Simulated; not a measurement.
# Molecular dynamics of F3H3O3W

The input (input.yaml):

```yaml
crystal:
  periodic: [false, false, false]
  atoms:
    - { symbol: W, position_ang: [-0.077061, 0.063449, -0.249285] }
    - { symbol: F, position_ang: [-0.084355, 0.187403, 1.667728] }
    - { symbol: F, position_ang: [1.804986, 0.305639, -0.167032] }
    - { symbol: O, position_ang: [-0.346684, 1.932662, -0.103434] }
    - { symbol: H, position_ang: [-0.427671, 2.412778, 0.74205] }
    - { symbol: F, position_ang: [-1.933411, -0.183783, -0.447958] }
    - { symbol: O, position_ang: [0.120888, -1.780053, 0.137686] }
    - { symbol: H, position_ang: [0.148646, -2.154117, 1.038421] }
    - { symbol: O, position_ang: [0.154292, -0.026602, -2.109533] }
    - { symbol: H, position_ang: [0.915471, 0.035024, -2.713444] }
basis:
  gaussian: { orbitals: def2-SVP }
hamiltonian:
  xc: pbe
md:
  timestep: 0.25
  n_steps: 500
  ensemble: nve
  temperature: 700.0
  initial_velocities: maxwell_boltzmann
  seed: 806792
  masses: [{ species: H, mass: 10.0 }]
```

Command:

```bash
$ dft run input.yaml --threads 4 --pin off --max-ram 5120MiB --backend cpu --events-out ev --progress --plain --runs-dir out
```

It starts from a relaxed structure.

Output, in part (step lines, the closing report, with atoms numbered from 0):

```
md step     0: t =     0.00 fs  T =   700.0 K  F+E_penalty+E_count = -16149.79897589 eV  E_kin = 0.723856 eV  conserved = -16149.07511990 eV  (32 SCF iters)
md step     1: t =     0.25 fs  T =   699.4 K  F+E_penalty+E_count = -16149.79832312 eV  E_kin = 0.723203 eV  conserved = -16149.07511969 eV  (32 SCF iters)
md step     2: t =     0.50 fs  T =   697.5 K  F+E_penalty+E_count = -16149.79644060 eV  E_kin = 0.721322 eV  conserved = -16149.07511823 eV  (32 SCF iters)
md step     3: t =     0.75 fs  T =   694.6 K  F+E_penalty+E_count = -16149.79335304 eV  E_kin = 0.718238 eV  conserved = -16149.07511553 eV  (32 SCF iters)
md step     4: t =     1.00 fs  T =   690.5 K  F+E_penalty+E_count = -16149.78910506 eV  E_kin = 0.713993 eV  conserved = -16149.07511158 eV  (32 SCF iters)
md step     5: t =     1.25 fs  T =   685.3 K  F+E_penalty+E_count = -16149.78376102 eV  E_kin = 0.708655 eV  conserved = -16149.07510643 eV  (32 SCF iters)
md step     6: t =     1.50 fs  T =   679.2 K  F+E_penalty+E_count = -16149.77740447 eV  E_kin = 0.702304 eV  conserved = -16149.07510033 eV  (33 SCF iters)
md step     7: t =     1.75 fs  T =   672.1 K  F+E_penalty+E_count = -16149.77013622 eV  E_kin = 0.695043 eV  conserved = -16149.07509300 eV  (33 SCF iters)
[... lines left out ...]
md step   497: t =   124.25 fs  T =   243.1 K  F+E_penalty+E_count = -16149.32639945 eV  E_kin = 0.251397 eV  conserved = -16149.07500198 eV  (32 SCF iters)
md step   498: t =   124.50 fs  T =   240.3 K  F+E_penalty+E_count = -16149.32346680 eV  E_kin = 0.248469 eV  conserved = -16149.07499772 eV  (33 SCF iters)
md step   499: t =   124.75 fs  T =   238.1 K  F+E_penalty+E_count = -16149.32121845 eV  E_kin = 0.246224 eV  conserved = -16149.07499407 eV  (32 SCF iters)
md step   500: t =   125.00 fs  T =   236.7 K  F+E_penalty+E_count = -16149.31971289 eV  E_kin = 0.244722 eV  conserved = -16149.07499108 eV  (35 SCF iters)
Total energy: -16149.31978542 eV, -593.4765557123 hartree
Atom 0 at    -0.009105     0.094823    -0.184290 Å, force    -0.227703     1.247049    -0.312366 eV/Å
Atom 1 at     0.040776     0.061318     1.675367 Å, force     0.175589     0.668181     1.193018 eV/Å
Atom 2 at     1.898629     0.388629    -0.160113 Å, force    -1.154628    -0.162728     0.019023 eV/Å
Atom 3 at    -0.483873     1.958109    -0.378754 Å, force    -0.713727     0.122384     1.611223 eV/Å
Atom 4 at    -1.147503     2.478994     0.182345 Å, force     0.993659    -0.829964    -0.958959 eV/Å
Atom 5 at    -1.924233    -0.124646    -0.145117 Å, force     0.776885    -0.355459     0.059238 eV/Å
Atom 6 at     0.170166    -1.778197    -0.020172 Å, force    -1.548072    -1.401560     0.044740 eV/Å
Atom 7 at    -0.566471    -2.447338     0.138848 Å, force     1.156552     0.861648    -0.154133 eV/Å
Atom 8 at     0.092654    -0.034239    -2.027381 Å, force     1.488926    -0.387610    -1.676635 eV/Å
Atom 9 at     0.907313    -0.376693    -2.490442 Å, force    -0.947480     0.238060     0.174849 eV/Å
Dipole moment:    -0.167808    -0.185474    -0.238519 e Å
```

The steps, from the saved trajectory:

| time (fs) | T (K) | potential energy less start (eV) | conserved less start (meV/atom) |
| --- | --- | --- | --- |
| 0 | 700 | 0.000 | 0.00 |
| 4 | 591 | 0.113 | 0.01 |
| 8 | 531 | 0.175 | 0.01 |
| 12 | 440 | 0.269 | 0.01 |
| 16 | 315 | 0.398 | 0.01 |
| 20 | 372 | 0.340 | 0.01 |
| 24 | 381 | 0.330 | 0.01 |
| 28 | 340 | 0.373 | 0.01 |
| 32 | 382 | 0.329 | 0.00 |
| 36 | 293 | 0.421 | 0.01 |
| 40 | 301 | 0.413 | 0.01 |
| 44 | 427 | 0.282 | 0.00 |
| 48 | 421 | 0.288 | 0.01 |
| 52 | 488 | 0.219 | 0.00 |
| 56 | 458 | 0.251 | 0.00 |
| 60 | 308 | 0.405 | 0.01 |
| 64 | 300 | 0.414 | 0.01 |
| 68 | 249 | 0.467 | 0.01 |
| 72 | 207 | 0.510 | 0.01 |
| 76 | 320 | 0.393 | 0.00 |
| 80 | 300 | 0.413 | 0.01 |
| 84 | 321 | 0.392 | 0.01 |
| 88 | 390 | 0.321 | 0.00 |
| 92 | 304 | 0.410 | 0.01 |
| 96 | 347 | 0.365 | 0.01 |
| 100 | 380 | 0.331 | 0.00 |
| 104 | 335 | 0.377 | 0.01 |
| 108 | 408 | 0.302 | 0.00 |
| 112 | 373 | 0.338 | 0.01 |
| 116 | 285 | 0.429 | 0.01 |
| 120 | 311 | 0.402 | 0.00 |
| 124 | 247 | 0.469 | 0.01 |

All steps were run. The conserved energy stayed within 0.015 meV per atom of its start (net change 0.013 meV per atom), so the integration is sound. Over the second half the temperature averaged 0.46 of the 700 K drawn at the start: a run that starts near a minimum puts about half its kinetic energy into the potential. A run of 0.12 ps of so small a system gives no equilibrium averages.

The same pairs are bonded in the first frame and the last. Pairs count as bonded within 1.25 times the sum of covalent radii (0.12 Å more for H–H).

Last frame:

```xyz
10
Properties=species:S:1:pos:R:3
W -0.009 0.095 -0.184
F 0.041 0.061 1.675
F 1.899 0.389 -0.160
O -0.484 1.958 -0.379
H -1.147 2.479 0.182
F -1.924 -0.125 -0.145
O 0.170 -1.778 -0.020
H -0.567 -2.447 0.139
O 0.093 -0.034 -2.027
H 0.907 -0.377 -2.490
```

Run time: 15 min on 4 threads of Arm Neoverse V1, with other jobs on the host, peak memory 0.2 GiB.
